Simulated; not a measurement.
Results of a calculation; reference values are marked as such.
The astatine ion At48+, configuration [Kr] 4d1. Level of theory: scalar-relativistic Kohn-Sham, LB94 model potential, spin-polarised, spherical densities, finite nucleus; open shells are filled with parallel spins first (spin-orbit coupling, left out, can overturn this in heavy ions); Fermi nuclear charge, rms radius 5.5391 fm (a radial shooting solver on a logarithmic mesh with Libxc functionals).

Radial electron density D(r) = 4 pi r^2 rho(r):

r (bohr)  D(r) (e/bohr)  spin D(r)
0.001535          26.45  -0.000122
0.001731          30.88  -0.000141
0.001952          35.89  -0.000163
0.0022            41.51  -0.000187
0.002481          47.74  -0.000213
0.002797          54.57  -0.000241
0.003154          61.94  -0.000270
0.003556          69.76  -0.000300
0.004009          77.89  -0.000328
0.004521          86.11  -0.000355
0.005097          94.17  -0.000376
0.005701          101.3  -0.000389
0.006428          108.1  -0.000389
0.007247          113.7  -0.000368
0.008171          117.7  -0.000310
0.009213          120.0  -0.000191
0.01039           120.3  0.0000367
0.01171           118.7   0.000458
0.01321           115.8    0.00123
0.01489           112.1    0.00261
0.01679           108.7    0.00509
0.01893           106.9    0.00948
0.02134           107.8     0.0171
0.02406           112.3     0.0301
0.02691           119.9     0.0498
0.03035           131.0     0.0837
0.03421           143.3      0.137
0.03858           154.2      0.217
0.04349           160.9      0.334
0.04904           161.0      0.494
0.05529           154.1      0.703
0.06234           142.3      0.952
0.07029           129.6       1.22
0.07925           121.1       1.46
0.08936           120.6       1.61
0.1007            127.9       1.60
0.1136            138.6       1.39
0.1271            145.0       1.01
0.1433            141.5      0.503
0.1615            125.0     0.0917
0.1821            99.39     0.0161
0.2053            73.41      0.455
0.2315            55.04       1.39
0.261             46.78       2.56
0.2943            44.69       3.52
0.3318            42.24       3.89
0.3741            35.39       3.52
0.4218            24.86       2.63
0.4756            14.23       1.61
0.532             6.902      0.841
0.5998            2.510      0.336
0.6763           0.6993      0.104
0.7625           0.1452     0.0245
0.8597          0.02182    0.00421
0.9694         0.002289   0.000513
1.093         0.0001611  0.0000423

D(r) has 3 maxima, at r = 0.00998, 0.0464, 0.131 bohr, and minima at 0.0194, 0.0845 bohr, inside which lie 1.86, 10.84 electrons.

The run behind this needed 0.16 s on one thread (processor not recorded).
